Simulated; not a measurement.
A set of 12 reactions (substitution), with CCSD(T)/CBS values in kJ/mol:

```csv
reaction,ΔE
`C[O][GeH]([Cl])[O]C` + `C#CO` → `C#COC` + `C[O][GeH]([OH])[Cl]`,-13.5
`[SiH3]C[S][GaH2]` + `[OH][AlH2]` → `[AlH2][O]C[SiH3]` + `[SH][GaH2]`,60.2
`FCF` + `[CH3][GaH][NH2]` → `[CH3][GaH][NH]CF` + H–F,-24.1
`C#CCOC=C` + NH₃ → `C#CN` + `C=COC`,35.0
`COC` + `OB([SiH3])Cl` → `COB([SiH3])Cl` + CH₃OH,11.0
`N=C[CH2][GaH][NH2]` + HI → `N=CI` + `[CH3][GaH][NH2]`,17.4
`O[B-]1(Cl)OC=CC=[O+]1` + `[SiH3]S` → `O=CS[SiH3]` + `C=COB(O)Cl`,41.1
`C[SiH](C)C` + `C[NH][InH][OH]` → `C[N](C)[InH][OH]` + `C[SiH2]C`,67.3
`C=CCCCC` + `OCCO` → `COCCO` + `C=CCCC`,37.6
`C#[C][AlH][CH3]` + `BNC` → `BN(C)C` + `C#[C][AlH2]`,67.8
`BOC(C)F` + `C[NH][Hf]([F])([F])[F]` → `C[N](C)[Hf]([F])([F])[F]` + `BOCF`,51.9
`BC(CF)N=C` + `OBO` → `OBOCF` + `BCN=C`,25.2
```

Isolated molecules relaxed with PBE0-D4/def2-TZVP; ΔE leaves out vibrations. CBS: MP2 limit from def2 TZ/QZ plus the TZ coupled-cluster correction, frozen cores. This one scheme is used for every species. Functionals use def2-TZVPP. B3LYP here is the variant with VWN-RPA as its local correlation; programs differ in this. Elements past krypton have def2 core potentials. For Ga, Ge, Hf, I, In outer-core shells are correlated without core-valence functions, which leaves a few kJ/mol of doubt a bond. Scalar relativity is left out up to krypton. Each species was taken in one conformer, which may not be the lowest.

Give the mean, mean absolute and largest difference (level minus CCSD(T)/CBS, kJ/mol) for: PBE-D4, r2SCAN-D4, PBE0-D4, ωB97X-V, PBE, r2SCAN, PBE0, B3LYP, HF/def2-TZVPP, SCS-MP2/def2-TZVPP, CCSD/def2-TZVPP, CCSD(T)/def2-TZVPP, MP2/def2-QZVPP, SCS-MP2/def2-QZVPP. (Best estimate.)

The calculation gave: 
| level | mean | mean absolute | largest |
| --- | --- | --- | --- |
| PBE-D4 | -2.6 | 4.5 | -15.1 |
| r2SCAN-D4 | -0.2 | 5.8 | -12.6 |
| PBE0-D4 | -0.5 | 4.5 | -14.4 |
| ωB97X-V | -1.0 | 5.4 | -11.7 |
| PBE | -3.6 | 6.5 | -17.1 |
| r2SCAN | -0.5 | 6.4 | -13.4 |
| PBE0 | -1.4 | 5.7 | -16.2 |
| B3LYP | -4.8 | 8.4 | -19.0 |
| HF/def2-TZVPP | -3.4 | 10.7 | 25.4 |
| SCS-MP2/def2-TZVPP | -2.1 | 3.0 | -5.7 |
| CCSD/def2-TZVPP | -1.0 | 3.3 | -9.6 |
| CCSD(T)/def2-TZVPP | -0.9 | 2.5 | -6.3 |
| MP2/def2-QZVPP | 0.7 | 2.8 | 7.4 |
| SCS-MP2/def2-QZVPP | -1.5 | 2.0 | -6.7 |

The largest T1 diagnostic in the set is 0.017, for `O[B-]1(Cl)OC=CC=[O+]1` (customary mark 0.02).

CCSD(T)/CBS is a level of theory with its own doubt, and the functionals carry their triple-zeta basis error, so these figures describe this set and don't rank the functionals.

Wall-clock times of runs on species here (2 to 18 atoms): PBE-D4/def2-TZVPP single point (47 runs), 0.2 to 17 s each on 2 to 8 threads, plus one NVIDIA H100 GPU for 4 of the runs; wB97X-V/def2-TZVPP single point (47 runs), 0.4 to 27 s each on 2 to 8 threads, plus one NVIDIA H100 GPU for 4 of the runs; CCSD(T)/def2-QZVPP single point (12 runs), 0.75 s to 2.9 min each on 2 to 4 threads, plus one NVIDIA H100 GPU for 4 of the runs; PBE0-D4/def2-TZVP vibrational analysis (33 runs), 1.2 s to 5 min each on 2 to 8 threads, plus one NVIDIA H100 GPU for 2 of the runs. They ran on various AMD EPYC, Arm Neoverse and Intel Xeon processors (where recorded). Some hosts and some GPUs were shared, and the program was a development build.
